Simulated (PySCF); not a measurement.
Simulated absorption spectrum

Compound: C6H11NSi2.
SMILES with atom numbers: `[SiH3:1][NH:2][SiH2:3][c:4]1[cH:5][cH:6][cH:7][cH:8][cH:9]1` (hydrogens: H10, H11, H12 on Si1; H13 on N2; H14, H15 on Si3; H16 on C5; H17 on C6; H18 on C7; H19 on C8; H20 on C9)

Structure used (PBE0-D3(BJ)/def2-SVP), in Å, numbered top down from 1:
```xyz
20
C6H11NSi2 angstrom
Si     3.507   -1.345   -0.306
N      2.111   -0.421   -0.785
Si     1.296    0.863    0.064
C     -0.557    0.573    0.017
C     -1.466    1.640    0.066
C     -2.841    1.410    0.054
C     -3.328    0.105   -0.013
C     -2.439   -0.967   -0.069
C     -1.065   -0.733   -0.053
H      3.585   -1.322    1.184
H      3.368   -2.755   -0.788
H      4.799   -0.817   -0.852
H      1.805   -0.559   -1.746
H      1.839    0.845    1.457
H      1.555    2.220   -0.517
H     -1.096    2.669    0.107
H     -3.536    2.253    0.092
H     -4.406   -0.076   -0.026
H     -2.818   -1.991   -0.126
H     -0.370   -1.576   -0.105
```

Level of theory: TDDFT B3LYP/def2-SVPD, vertical, gas phase, core orbitals frozen in the response in PySCF 2.14.0, density-fitted response routines.

Broadening: Gaussians 0.25 eV wide at half height, area fixed by f = 4.319×10⁻⁹ ∫ε dν̃. The width is an assumption, not a result. The curve ends short of the highest state used, and states not computed would add to its high-energy end.

```tsv
λ (nm)	ε (L mol⁻¹ cm⁻¹)
201.2	1693
202.2	1403
203.2	1404
204.2	1615
205.2	2024
206.2	2654
207.2	3525
208.1	4494
209.1	5687
210.1	6845
211.1	7775
212.1	8300
213.1	8318
214.1	7829
215.1	6931
216.1	5792
217.1	4596
218.1	3507
219.1	2638
220.0	2090
221.0	1746
222.0	1647
223.0	1734
224.0	1934
225.0	2174
226.0	2387
227.0	2521
228.0	2548
229.0	2461
230.0	2273
231.0	2013
232.0	1715
232.9	1443
233.9	1159
234.9	912
235.9	709
236.9	548
237.9	425
238.9	331
239.9	259
240.9	203
241.9	158
242.9	121
243.9	92
244.8	70
245.8	50
246.8	35
247.8	24
248.8	16
249.8	10
250.8	6
251.8	4
252.8	2
253.8	1
254.8	1
255.8	0
```

Question: Where are the band maxima, and which computed states make them?

Answer: 228 nm (5.44 eV), ε about 2600, made up of S2 (99%); 213 nm (5.83 eV), ε about 8400, made up of S3 (80%) and S4 (19%) (ε in L mol⁻¹ cm⁻¹; maxima over ε = 5, shares over 10%). At its high-energy end, 6.16 eV, the curve is still rising (ε about 1700, from S5, S6 and S7). The states used: S1 5.22 eV (f 0.0018); S2 5.44 eV (f 0.023); S3 5.83 eV (f 0.062); S4 5.85 eV (f 0.015); S5 6.08 eV (f 0.0084); S6 6.42 eV (f 0.059); S7 6.42 eV (f 0.123); S8 6.65 eV (f 0.032); S9 6.74 eV (f 0.201); S10 6.76 eV (f 0.281).

Question: Coming from long wavelengths, where does ε first pass 100 L mol⁻¹ cm⁻¹?

Answer: At about 244 nm (5.09 eV), 0.13 eV below S1.

Question: What would ε be at 5.83 eV, the highest of these maxima, with half the width (0.125 eV)?

Answer: About 16500 L mol⁻¹ cm⁻¹ against 8380, a factor of about 1.97; a lone state at its own centre would give exactly 2.

Question: Does any computed singlet lie in the visible range?

Answer: No computed singlet lies in the visible range (380 to 750 nm); the lowest, at 237 nm, stands 1.96 eV above its violet end (3.26 eV).

All these states lie below the vertical ionisation energy of 8.77 eV (ΔSCF).

One conformer stands for the species.

The TDDFT B3LYP/def2-SVPD run behind this (20 atoms in its input) took 7.5 min of wall time on one thread of Arm Neoverse V1, with a peak memory of 1.1 GiB. The host was shared with other jobs.
